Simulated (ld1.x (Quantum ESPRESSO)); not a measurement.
**How hard is this protactinium (Pa) TM potential?**

* Element: Pa
* Generator: ld1.x (Quantum ESPRESSO) 7.5
* Type: norm-conserving Troullier–Martins (Kleinman–Bylander form)
* Functional: PBEsol
* Relativity: scalar-relativistic
* Frozen core: [Rn]
* Valence charge: 5
* Reference configuration: 5f2 6d1 7s0 7p0 (charge +2)
* Partial waves: 7s (bound, empty): rc 3.10 bohr; 7p (bound, empty): rc 3.75 bohr; 6d (bound): rc 2.70 bohr; 5f (bound): rc 1.65 bohr
* Local potential: all-electron potential smoothed inside 1.40 bohr (lloc = -1)
* Core correction: Bessel-smoothed model core inside 1.00 bohr

The pseudo-atom Hamiltonian at the reference potential is diagonalised in spherical Bessel functions j_l(qr) that vanish at 20 bohr, with q² up to the cutoff. All-electron valence levels (Ry): 7s -1.0686, 7p -0.7229, 6d -1.0272, 5f -1.1099.

Question: How do the lowest levels (Ry) of each channel move with the cutoff, and are there ghosts?

Answer:

```tsv
cutoff (Ry)	s #1	s #2	s #3	p #1	p #2	p #3	p #4	d #1	f #1	Σ f·Δε (mRy)
8	-12.9123	-1.0675	-0.4543	-4.1810	-0.7224	-0.3343	-0.1740	-1.0243	-0.3791	1464.5
12	-15.8682	-1.0685	-0.4623	-6.3309	-0.7227	-0.3359	-0.1767	-1.0268	-0.4054	1409.4
18	-18.0419	-1.5473	-1.0685	-8.4416	-0.7229	-0.3419	-0.1908	-1.0271	-0.4560	1307.9
25	-19.0741	-2.5498	-1.0686	-9.9205	-0.7229	-0.4101	-0.3050	-1.0272	-0.5461	1127.7
35	-19.8117	-3.6227	-1.0686	-10.8097	-0.7670	-0.7229	-0.3284	-1.0272	-0.7226	774.6
40	-19.9615	-3.9681	-1.0686	-10.9674	-0.8594	-0.7229	-0.3295	-1.0272	-0.7918	636.3
50	-20.0714	-4.2912	-1.0686	-11.1783	-1.0128	-0.7229	-0.3307	-1.0272	-0.9517	316.4
60	-20.1009	-4.4023	-1.0686	-11.2396	-1.0736	-0.7229	-0.3311	-1.0272	-1.0393	141.1
80	-20.1130	-4.4631	-1.0686	-11.2703	-1.1098	-0.7229	-0.3313	-1.0272	-1.1036	12.5
100	-20.1145	-4.4721	-1.0686	-11.2731	-1.1140	-0.7229	-0.3313	-1.0272	-1.1097	0.4
120	-20.1146	-4.4731	-1.0686	-11.2734	-1.1144	-0.7229	-0.3313	-1.0272	-1.1099	0.1
400	-20.1146	-4.4732	-1.0686	-11.2734	-1.1145	-0.7229	-0.3313	-1.0272	-1.1099	0.0
```

Result: ghost states, extra bound levels that the all-electron valence spectrum of the same l lacks: s at -273.7 eV, p at -153.4 eV, s at -60.9 eV, p at -15.2 eV (a true bound ghost makes a file unfit for plane-wave use); 10 mRy is reached at 90 Ry and 1 mRy at 100 Ry.

2 of 7 tests not solved or not reliable.

Time and hardware: the calculation behind this took 3.9 s of wall time on one thread (processor not recorded).
